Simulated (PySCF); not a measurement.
All of these have the formula C6H6O2. The calculation used TDDFT PBE0/def2-SVPD, vertical, gas phase, core orbitals frozen in the response in PySCF 2.14.0, density-fitted response routines. Geometries: GFN2-xTB; one conformer of each isolated species. Triplets are in the Tamm–Dancoff approximation.

A. `Oc1ccc(O)cc1`
B. `C#CCC(=O)OC=C`
C. `C(COC(=O)C#C)=C`

Lowest singlet levels (six at most, fewer where fewer were computed) with oscillator strengths:

1. 214 nm (f 0.001); 200 nm (f 0.308); 192 nm (f 0.000); 191 nm (f 0.053); 184 nm (f 0.000); 177 nm (f 0.001); T1 4.22 eV
2. 252 nm (f 0.000); 221 nm (f 0.005); 206 nm (f 0.026); 200 nm (f 0.073); 182 nm (f 0.089); 175 nm (f 0.017); T1 4.41 eV
3. 262 nm (f 0.058); 228 nm (f 0.000); 222 nm (f 0.000); 213 nm (f 0.096); 194 nm (f 0.000); 187 nm (f 0.000); T1 3.67 eV

Question: Match each spectrum to its molecule.

Answer: 1 = B, 2 = C, 3 = A.
- A: S1 at 4.73 eV, HOMO→LUMO (91%), HOMO-1→LUMO+1 (8%); Löwdin shares by element: HOMO carbon 32% or more, oxygen 30% (atoms not listed hold the other 38%); LUMO carbon 73% or more (atoms not listed hold the other 27%); HOMO -6.05 and LUMO -0.41 eV; point group C2h, 4 of its 6 listed states under f = 0.0005.
- B: S1 at 5.79 eV, HOMO-3→LUMO (72%), HOMO-1→LUMO (18%); Löwdin shares by element: HOMO carbon 61% or more, oxygen 23% (atoms not listed hold the other 17%); LUMO carbon 56% or more, oxygen 20% or more (atoms not listed hold the other 24%); HOMO -7.62 and LUMO -0.69 eV; point group Cs, 2 of its 6 listed states under f = 0.0005.
- C: S1 at 4.93 eV, HOMO-1→LUMO (76%), HOMO→LUMO (22%); Löwdin shares by element: HOMO carbon 73% or more, oxygen 9% or more (atoms not listed hold the other 18%); LUMO carbon 63% or more, oxygen 21% or more (atoms not listed hold the other 16%); HOMO -8.01 and LUMO -1.39 eV.

Timing: 3 timed runs behind this (TDDFT PBE0/def2-SVPD; inputs of 14 atoms) needed 36 to 64 s of wall time each, on one thread of AMD EPYC or Arm Neoverse V1 (where recorded). Some hosts were shared, so the times are rough.
